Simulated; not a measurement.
A nudged elastic band was laid between two geometries of BCl2H3Si + CH4 (12 atoms, charge 0, multiplicity 1).

Method: RKS PBE-D4/6-31G*.

| Quantity | Value |
| --- | --- |
| movable images | 7 |
| climbing image | yes |
| spring | 5.0 eV/Å² |
| optimiser | quadratic models (default) |
| start path | through a guess of the saddle point |
| force threshold | 0.05 eV/Å |
| iteration limit | 60 |
| end points | relaxed |

Initial state:

```xyz
12
Properties=species:S:1:pos:R:3
B 0.522 -0.531 1.477
Si 1.407 1.082 0.623
Cl 1.177 -2.150 1.232
Cl -0.882 -0.341 2.525
H -1.306 0.567 -1.244
C -1.437 -0.511 -1.428
H 0.429 2.197 0.407
H 2.474 1.573 1.563
H 2.062 0.723 -0.677
H -2.007 -0.959 -0.600
H -0.452 -0.997 -1.508
H -1.987 -0.654 -2.371
```

Final state:

```xyz
12
Properties=species:S:1:pos:R:3
B -0.748 -1.222 0.629
Si 1.620 1.766 0.089
Cl 0.614 -2.305 0.944
Cl -1.255 -0.141 1.938
H 0.811 0.830 -0.758
C -1.516 -1.261 -0.732
H 0.767 2.932 0.485
H 2.100 1.045 1.309
H 2.793 2.251 -0.708
H -2.300 -2.042 -0.666
H -0.861 -1.542 -1.572
H -2.026 -0.311 -0.958
```

(1) Which bonds break or form, and what moves?

(2) Give the energies along the band, and the barrier.

(3) What is the geometry of the highest image?

(4) What are the harmonic wavenumbers there?

The band took 14 iterations and about 7 core-minutes.

## Answers

(1) Bonds broken: B1–Si2, H5–C6. Bonds formed: B1–C6, Si2–H5. BCl2H3Si + CH4 becomes CH3BCl2 + H4Si.

(2) The forces met the threshold. The highest image is number 4 of 0 to 8, 125.6 kJ/mol above the first end and 139.7 kJ/mol above the last; the last end lies 14.1 kJ/mol below the first. A vibrational analysis at the climbing image gives one clearly imaginary mode, 923i cm⁻¹: a first-order saddle point. The orbitals stay closed-shell, which can raise the energy where a bond breaks towards radicals; this wasn't checked here.

| image | path coordinate (Å) | energy (kJ/mol) | B1–Si2 (Å) | H5–C6 (Å) | B1–C6 (Å) |
| --- | --- | --- | --- | --- | --- |
| 0 | 0.00 | 0.0 | 2.03 | 1.10 | 3.50 |
| 1 | 0.98 | 0.8 | 2.03 | 1.10 | 3.51 |
| 2 | 1.96 | 3.7 | 2.03 | 1.10 | 3.28 |
| 3 | 2.94 | 33.5 | 2.02 | 1.12 | 2.61 |
| 4 | 3.92 | 125.6 | 2.14 | 1.42 | 1.81 |
| 5 | 4.75 | 27.7 | 2.64 | 2.08 | 1.59 |
| 6 | 5.58 | -2.8 | 3.25 | 2.44 | 1.57 |
| 7 | 6.41 | -13.3 | 3.73 | 2.89 | 1.56 |
| 8 | 7.24 | -14.1 | 3.85 | 3.13 | 1.56 |

(3) 
```xyz
12
Properties=species:S:1:pos:R:3
B -0.106 -0.461 0.540
Si 1.248 1.189 0.375
Cl 0.974 -1.924 0.698
Cl -1.214 -0.010 1.920
H -0.177 0.164 -0.558
C -1.179 -0.793 -0.879
H 0.552 2.509 0.216
H 1.938 1.125 1.699
H 2.242 1.023 -0.737
H -1.675 -1.638 -0.376
H -0.669 -1.158 -1.783
H -1.935 -0.027 -1.113
```

(4) 923i, 122, 155, 163, 193, 247, 259, 271, 410, 539, 543, 655, 702, 803, 833, 887, 893, 906, 999, 1072, 1275, 1434, 1461, 2175, 2195, 2223, 2318, 3004, 3102, 3119 cm⁻¹.

Time of the run: 3.5 min on 2 threads of Arm Neoverse V2, with other jobs on the host, peak memory 0.15 GiB.
